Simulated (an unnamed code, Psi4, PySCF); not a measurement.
C$_{2}$H$_{2}$Cl$_{2}$, charge +1, doublet, geometry from GFN2-xTB (a state made from the parent by changing its charge; the spin is typed, not shown lowest). Base run: WB97X/cc-pVDZ (PySCF).

PySCF was given this input:
```python
from pyscf import gto, scf, dft

mol = gto.M(
    atom='''
Cl    2.075346    0.354900    0.018240
C     0.583097   -0.366983   -0.001026
C    -0.583097    0.366983    0.001026
Cl   -2.075346   -0.354900   -0.018240
H     0.558084   -1.455093   -0.015529
H    -0.558084    1.455093    0.015529
''',
    basis='cc-pvdz',
    charge=1,
    spin=1,
    verbose=3,
)

mf = dft.UKS(mol)
mf.xc = 'wb97x'
mf.kernel()
```

The same geometry, method and basis name were run in the unnamed code and Psi4 and PySCF, at each program's defaults and at the settings that a row names. The base is PySCF at its defaults. Differences at the defaults can come from grids, fitting, cores and function types together.

```tsv
code and settings	ΔE vs base (mEh)	basis functions	E (Eh)	SCF cycles
PySCF, defaults (exact integrals, its default grid, spherical functions)	0.000	74	-997.42386	11
Psi4, defaults (density fitting with its default set, its default grid, spherical functions)	0.065	74	-997.42380	9
unnamed code, defaults (factorised integrals, its default grid, spherical functions)	0.009	74	-997.42385	-
PySCF, density fitting with def2-universal-jkfit	-0.040	74	-997.42390	11
PySCF, fine grid	0.010	74	-997.42385	11
Psi4, exact integrals, spherical functions, fine grid	0.010	74	-997.42385	12
unnamed code, high accuracy	0.009	74	-997.42385	-
```

Open shells are given as the SCF converged; they aren't shown to be the lowest states, and a large step between rows can be another state.
